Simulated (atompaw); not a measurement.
Plane-wave convergence, PAW (atompaw) potential for radium

| Item | Value |
| --- | --- |
| Element | Ra (Z = 88) |
| Generator | atompaw 4.2.0.5 |
| Type | PAW |
| Functional | PBEsol |
| Relativity | scalar-relativistic |
| Frozen core | [Rn] |
| Valence charge | 2 |
| Reference configuration | 6d1 7s1 7p0 |
| Partial waves | 7s (bound): rc 3.00 bohr; 7s channel at 3.05 Ry: rc 3.00 bohr; 7p (bound, empty): rc 3.00 bohr; 7p channel at 0.55 Ry: rc 3.00 bohr; 6d (bound): rc 3.00 bohr; 6d channel at 0.75 Ry: rc 3.00 bohr |
| Local potential | bessel scheme, radius 2.50 bohr |
| Core correction | smooth core density matched at 2.90 bohr |
| Augmentation charge | sinc compensation charge, radius 2.65 bohr; PAW radius 3.00 bohr; waves and projectors: custom rrkj vanderbiltortho |

The pseudo-atom Hamiltonian at the reference potential is diagonalised in spherical Bessel functions j_l(qr) that vanish at 20 bohr, with q² up to the cutoff. All-electron valence levels (Ry): 7s -0.2307, 7p -0.0702, 6d -0.0832.

Question: How do the lowest levels (Ry) of each channel move with the cutoff, and are there ghosts?

Answer:

```
cutoff (Ry)     s #1     s #2     s #3     p #1     p #2     d #1    d #2    f #1  Σ f·Δε (mRy)
          8  -2.7666  -0.2257  -0.0005  -1.2000  -0.0664  -0.0821  0.0448  0.0778           6.0
         10  -3.0203  -0.2300  -0.0012  -1.2038  -0.0685  -0.0830  0.0447  0.0778           0.8
         12  -3.0730  -0.2306  -0.0013  -1.2046  -0.0696  -0.0831  0.0446  0.0778           0.2
         15  -3.0781  -0.2306  -0.0013  -1.2046  -0.0699  -0.0831  0.0446  0.0778           0.2
        400  -3.0784  -0.2307  -0.0013  -1.2047  -0.0699  -0.0832  0.0446  0.0778           0.0
```

Result: ghost states, extra bound levels that the all-electron valence spectrum of the same l lacks: s at -41.9 eV, p at -16.4 eV (a true bound ghost makes a file unfit for plane-wave use); 10 mRy is reached at 8 Ry and 1 mRy at 10 Ry.

Timing: the atompaw run behind this needed 10 s on one thread (processor not recorded).
